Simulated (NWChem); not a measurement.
C$_{2}$H$_{6}$ClF$_{2}$InO; SMILES of its parts COC.[F][In]([F])[Cl]

```xyz
13

In     0.4080    -0.3866     0.0968
F      0.5566    -0.0862     2.0285
F      1.8176     0.1804    -1.1425
Cl    -1.0116    -2.0944    -0.6098
C     -1.3137     2.1949     0.9317
O     -0.6085     1.5907    -0.1415
C     -0.4258     2.3809    -1.3062
H     -2.3789     2.3138     0.6755
H     -1.1907     1.5367     1.8012
H     -0.8732     3.1785     1.1612
H     -0.0051     3.3612    -1.0301
H     -1.3841     2.5211    -1.8319
H      0.2949     1.8484    -1.9398
```
Atoms are numbered in this order, from 1.

Computed with NWChem. Coordinates come from a PBE0/def2-SVP optimisation. Not confirmed as a minimum by frequencies. def2 effective core potentials on In; no spin-orbit coupling. Field at 589 nm.

Task: What does the run give for B3LYP/def2-SVP (core potentials)? Quantities: isotropic polarisability (bohr³); anisotropy (bohr³).

Result: 
| Item | Result |
|---|---|
| isotropic polarisability (bohr³) | 62.8 |
| anisotropy (bohr³) | 14.5 |
